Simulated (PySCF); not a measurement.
**Radial density of U(72+) (uranium, charge +72)**

TPSS, [Ar] 3d2, high-spin 3F determinant. Calculation: PySCF 2.14, in an uncontracted even-tempered set (18 s from 24 bohr⁻², ratio 2.2; 12 p from 31 bohr⁻², ratio 2.2; 8 d from 31 bohr⁻², ratio 2.2; 4 f from 110 bohr⁻², ratio 2.4; 3 g from 160 bohr⁻², ratio 2.4; 3 h from 240 bohr⁻², ratio 2.4); no relativity, point nucleus.

```json
{"r (bohr)": "0.000321", "4πr²ρ (e/bohr)": "0.6859", "4πr²(ρα − ρβ)": "0.0000"}
{"r (bohr)": "0.000541", "4πr²ρ (e/bohr)": "1.864", "4πr²(ρα − ρβ)": "0.0000"}
{"r (bohr)": "0.000909", "4πr²ρ (e/bohr)": "4.927", "4πr²(ρα − ρβ)": "-0.0001"}
{"r (bohr)": "0.00153", "4πr²ρ (e/bohr)": "12.44", "4πr²(ρα − ρβ)": "-0.0002"}
{"r (bohr)": "0.00257", "4πr²ρ (e/bohr)": "29.05", "4πr²(ρα − ρβ)": "-0.0005"}
{"r (bohr)": "0.00433", "4πr²ρ (e/bohr)": "59.62", "4πr²(ρα − ρβ)": "-0.0010"}
{"r (bohr)": "0.00728", "4πr²ρ (e/bohr)": "98.89", "4πr²(ρα − ρβ)": "-0.0011"}
{"r (bohr)": "0.0122", "4πr²ρ (e/bohr)": "119.0", "4πr²(ρα − ρβ)": "0.0063"}
{"r (bohr)": "0.0206", "4πr²ρ (e/bohr)": "109.3", "4πr²(ρα − ρβ)": "0.1082"}
{"r (bohr)": "0.0346", "4πr²ρ (e/bohr)": "136.4", "4πr²(ρα − ρβ)": "1.0992"}
{"r (bohr)": "0.0583", "4πr²ρ (e/bohr)": "137.7", "4πr²(ρα − ρβ)": "6.5099"}
{"r (bohr)": "0.0980", "4πr²ρ (e/bohr)": "74.66", "4πr²(ρα − ρβ)": "16.3583"}
{"r (bohr)": "0.165", "4πr²ρ (e/bohr)": "72.22", "4πr²(ρα − ρβ)": "10.0583"}
{"r (bohr)": "0.277", "4πr²ρ (e/bohr)": "6.343", "4πr²(ρα − ρβ)": "0.5874"}
{"r (bohr)": "0.466", "4πr²ρ (e/bohr)": "0.007167", "4πr²(ρα − ρβ)": "0.0007"}
```

A non-relativistic calculation at this Z misses sizeable relativistic shifts. Spin-orbit coupling is strong in this species (close to jj coupling), so the high-spin LS determinant is a model state, not a physical level.

Run time: the PySCF run behind this needed 5.7 s on 2 threads of Arm Neoverse N1. The host was shared with other jobs, which can slow a run. Work shared with other runs, such as the integrals, isn't counted.
